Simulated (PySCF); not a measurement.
A survey of 29Si NMR shifts

Computed data (PySCF 2.14.0 with density-fitted response routines): PBE0/pcSseg-1 with gauge-including orbitals, coordinates at the GFN2-xTB level. One computed conformer, no relativistic terms, averaged over atoms made equivalent by symmetry, fast rotation or ring inversion, in vacuum.

Shieldings were converted by a linear fit to measured shifts: 29Si (scatter 8.9 ppm rms, 25.8 ppm with the 6 outliers that the fit left out vs TMS, solution or neat liquid). A few per cent of atoms miss by over 2 rms, more outside the fitted compound classes.

Problem. Give the 29Si shifts of `C#C[SiH2]OC/C=C/CC`, `CO[SiH2]C(=O)O`, `O=C(O)C1=C(C[SiH3])C[SiH2]1`, `C=C(C)[Si@@H]1C[SiH2]C(=O)O1`, `C#C[Si@]1(C)C[C@H](CO)C1`, `COC1=CC=CCC[SiH2]1`.

Solution. 
```
                                                          compound                                             environment  δ (ppm)
                                                C#C[SiH2]OC/C=C/CC                             silicon bonded to C, O, 2 H    -50.4
                                                    CO[SiH2]C(=O)O                             silicon bonded to C, O, 2 H    -48.9
  [O:1]=[C:2]([OH:3])[C:4]1=[C:5]([CH2:6][SiH3:7])[CH2:8][SiH2:9]1   Si9: silicon bonded to 2 C, 2 H, in a 4-membered ring    -51.0
  [O:1]=[C:2]([OH:3])[C:4]1=[C:5]([CH2:6][SiH3:7])[CH2:8][SiH2:9]1                           Si7: silicon bonded to C, 3 H    -64.8
[CH2:1]=[C:2]([CH3:3])[Si@@H:4]1[CH2:5][SiH2:6][C:7](=[O:8])[O:9]1  Si4: silicon bonded to 2 C, O, H, in a 5-membered ring    -11.5
[CH2:1]=[C:2]([CH3:3])[Si@@H:4]1[CH2:5][SiH2:6][C:7](=[O:8])[O:9]1   Si6: silicon bonded to 2 C, 2 H, in a 5-membered ring    -64.7
                                          C#C[Si@]1(C)C[C@H](CO)C1             silicon bonded to 4 C, in a 4-membered ring    -20.7
                                                COC1=CC=CCC[SiH2]1        silicon bonded to 2 C, 2 H, in a 7-membered ring    -44.0
```

Run times: 6 timed runs behind this (PBE0/pcSseg-1 NMR shielding; inputs of 12 to 21 atoms) needed 17 s to 2.8 min of wall time each (median 2.1 min), on one thread of various Arm Neoverse and Intel Xeon processors. The hosts were shared with other jobs.
